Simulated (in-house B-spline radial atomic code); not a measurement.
# KLI/ALDAx excitations of the francium ion Fr⁷⁺

Method: KLI/ALDAx. Computed with an all-electron radial atomic-structure program (B-spline basis): linear response of the closed shell [Xe] 4f14 5d10 6s2 with the adiabatic LDA exchange kernel on the exchange-only KLI potential; scalar-relativistic (spin-free one-electron X2C), finite nucleus, no spin-orbit coupling, no double excitations, S, P, D and F terms only; shells from n = 4 respond. Only terms of natural parity with L up to 3 were computed.

Spin-orbit coupling is strong here, so these LS terms don't match observed levels.

Command:
```bash
python run_td.py task.json out
```
Settings (radii: box in bohr, nucleus in fm):
```
Z                        87
electrons                80
configuration            [Xe] 4f14 5d10 6s2
hamiltonian              x2c
method                   kli
box_radius               12.81
rms_radius               5.6951
intervals                100
```

Time taken, with all properties: 7.3 s on 1 thread of Arm Neoverse N1, on a shared host.

The lowest states, in the order of their Tamm-Dancoff energies; the method's threshold (minus the highest occupied level) is 106.21 eV. Labels give the largest channel, * marks a mixed state, and oscillator strengths are full-response dipole values. Semilocal kernels can invert the small singlet-triplet splittings of Rydberg terms. Energies in eV:

| state | full response | Tamm-Dancoff | oscillator strength |
| --- | --- | --- | --- |
| 6s → 6p 3P | 18.987 | 19.071 | - |
| 6s → 6p 1P | 23.207 | 23.778 | 1.73 |
| 6s → 5f 3F | 37.79 | 37.83 | - |
| 6s → 5f 1F | 39.42 | 39.44 | - |
| 6s → 6d 3D | 42.93 | 42.95 | - |
| 6s → 6d 1D | ? | ? | - |
| 6s → 7s 3S | 48.97 | 48.98 | - |
| 6s → 7s 1S | 50.07 | 50.11 | - |
| 5d → 6p 3P | ? | ? | - |
| 5d → 6p 3F | 55.83 | 55.84 | - |
| 5d → 6p 1F | 56.48 | 56.49 | - |
| 6s → 7p 3P | 57.30 | 57.31 | - |

Q: Where does 5d → 6p 3P lie?

A: At 55.51 eV in full response, 55.54 eV in Tamm-Dancoff.

Q: Where does 6s → 6d 1D lie?

A: At 44.31 eV in full response, 44.33 eV in Tamm-Dancoff.

Q: How large is the singlet-triplet splitting of 6s → 6p (P terms) in Tamm-Dancoff?

A: 4.71 eV, from the unrounded values.

Q: What polarisabilities and dispersion coefficient does the method give?

A: Dipole 3.866 bohr³, quadrupole 5.88 bohr⁵, C6 16.29 hartree·bohr⁶ for two such species.
